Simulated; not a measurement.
Bk46+, configuration [Kr] 4d10 4f5. Method: non-relativistic Kohn-Sham, LB94 model potential, spin-polarised, spherical densities, point nucleus; open shells are filled with parallel spins first (spin-orbit coupling, left out, can overturn this in heavy ions); relativity is left out, which matters for an element this heavy; computed with a radial shooting solver on a logarithmic mesh with Libxc functionals.

Unscreened Slater integrals over Kohn-Sham orbitals (hartree). They are taken over the spin-up orbitals. Empty in this configuration: 5s.

integral     value
F0(4f,4f)   3.2172
F2(4f,4f)   1.7261
F4(4f,4f)   1.1321
F6(4f,4f)  0.83020
F0(4f,4d)   3.0200
F2(4f,4d)   1.4983
F4(4f,4d)  0.96905
G1(4f,4d)   1.4884
G3(4f,4d)   1.0398
G5(4f,4d)  0.76782
F0(4f,4p)   2.9524
F2(4f,4p)   1.4599
G2(4f,4p)   1.0751
G4(4f,4p)  0.80553
F0(4f,4s)   2.9313
G3(4f,4s)  0.89075
F0(4f,5s)   1.9595
G3(4f,5s)  0.17223
F0(4d,4d)   2.9072
F2(4d,4d)   1.4873
F4(4d,4d)   1.0126
F0(4d,4p)   2.8478
F2(4d,4p)   1.4609
G1(4d,4p)   1.7708
G3(4d,4p)   1.1459
F0(4d,4s)   2.8278
G2(4d,4s)   1.3460
F0(4d,5s)   1.9259
G2(4d,5s)  0.19655
F0(4p,4p)   2.8019
F2(4p,4p)   1.4680
F0(4p,4s)   2.7836
G1(4p,4s)   1.8769
F0(4p,5s)   1.9110
G1(4p,5s)  0.19478
F0(4s,4s)   2.7675
F0(4s,5s)   1.9054
G0(4s,5s)  0.14289
F0(5s,5s)   1.5996

Derived for the open shells (J is the average intra-shell exchange parameter used in DFT+U). 4f: F4/F2 = 0.656, F6/F2 = 0.481, J = (286 F2 + 195 F4 + 250 F6)/6435 = 0.1433 hartree.

The run behind this took 0.22 s (wall time) on one thread (processor not recorded).
